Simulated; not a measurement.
All-electron atom: Pb IV in [Xe] 4f14 5d10 6s1.

Method: scalar-relativistic Kohn-Sham, PBE, spin-polarised, spherical densities, finite nucleus; open shells are filled with parallel spins first (spin-orbit coupling, left out, can overturn this in heavy ions); Fermi nuclear charge, rms radius 5.5012 fm; computed with a radial shooting solver on a logarithmic mesh with Libxc functionals.

Energy parts (eV):
| part | energy |
|---|---|
| total | -568014.35 |
| kinetic | 641538.58 |
| electron-nucleus | -1415522.96 |
| Hartree | 216461.29 |
| exchange-correlation | -10491.25 |

Orbitals (lengths in bohr, moments of r in powers of bohr; r(max) is where P^2 peaks; r(90%) holds 90 % of the orbital's charge):
| orbital | occ. | eigenvalue (eV) | <r> | r(90%) | r(max) |
|---|---|---|---|---|---|
| 1s up | 1 | -88103.05 | 0.01606 | 0.0294 | 0.009847 |
| 1s down | 1 | -88103.02 | 0.01606 | 0.0294 | 0.009847 |
| 2s up | 1 | -15783.27 | 0.06762 | 0.105 | 0.05717 |
| 2s down | 1 | -15783.26 | 0.06762 | 0.105 | 0.05717 |
| 2p up | 3 | -13548.38 | 0.06144 | 0.100 | 0.04761 |
| 2p down | 3 | -13548.37 | 0.06144 | 0.100 | 0.04761 |
| 3s up | 1 | -3810.781 | 0.1746 | 0.256 | 0.1612 |
| 3s down | 1 | -3810.763 | 0.1746 | 0.256 | 0.1612 |
| 3p up | 3 | -3169.554 | 0.1765 | 0.264 | 0.1613 |
| 3p down | 3 | -3169.536 | 0.1765 | 0.264 | 0.1613 |
| 3d up | 5 | -2513.920 | 0.1599 | 0.248 | 0.1314 |
| 3d down | 5 | -2513.905 | 0.1599 | 0.248 | 0.1314 |
| 4s up | 1 | -884.9752 | 0.3843 | 0.550 | 0.3623 |
| 4s down | 1 | -884.9476 | 0.3843 | 0.550 | 0.3623 |
| 4p up | 3 | -674.7210 | 0.4099 | 0.594 | 0.3823 |
| 4p down | 3 | -674.6892 | 0.4099 | 0.594 | 0.3823 |
| 4d up | 5 | -430.8681 | 0.4310 | 0.641 | 0.3883 |
| 4d down | 5 | -430.8307 | 0.4309 | 0.641 | 0.3883 |
| 4f up | 7 | -161.6539 | 0.4538 | 0.720 | 0.3498 |
| 4f down | 7 | -161.6124 | 0.4538 | 0.720 | 0.3498 |
| 5s up | 1 | -172.7218 | 0.8538 | 1.22 | 0.7890 |
| 5s down | 1 | -172.6536 | 0.8535 | 1.21 | 0.7891 |
| 5p up | 3 | -114.5269 | 0.9766 | 1.41 | 0.8819 |
| 5p down | 3 | -114.4130 | 0.9752 | 1.41 | 0.8819 |
| 5d up | 5 | -49.6140 | 1.280 | 1.92 | 1.071 |
| 5d down | 5 | -49.2305 | 1.271 | 1.91 | 1.068 |
| 6s up | 1 | -37.9429 | 2.093 | 2.99 | 1.881 |
| 6s down | 0 | -36.9446 | 2.093 | 3.00 | 1.877 |
| 6p up | 0 | -26.5187 | 2.574 | 3.70 | 2.294 |
| 6p down | 0 | -25.5473 | 2.578 | 3.70 | 2.305 |
| 6d up | 0 | -14.8710 | 3.712 | 5.33 | 3.373 |

The highest occupied level is 6s up at -37.943 eV. The density falls to 0.001 e/bohr^3 at r = 3.38 bohr. The electron density at the nucleus is 2.955e+06 e/bohr^3 (large components only). The spin density at the nucleus is 331.4 e/bohr^3 (1s 1.0, 2s 0.4, 3s 0.1, 4s -0.1, 5s -0.3, 6s 330.3).

Time and hardware: the run behind this needed 0.24 s of wall time on one thread (processor not recorded).
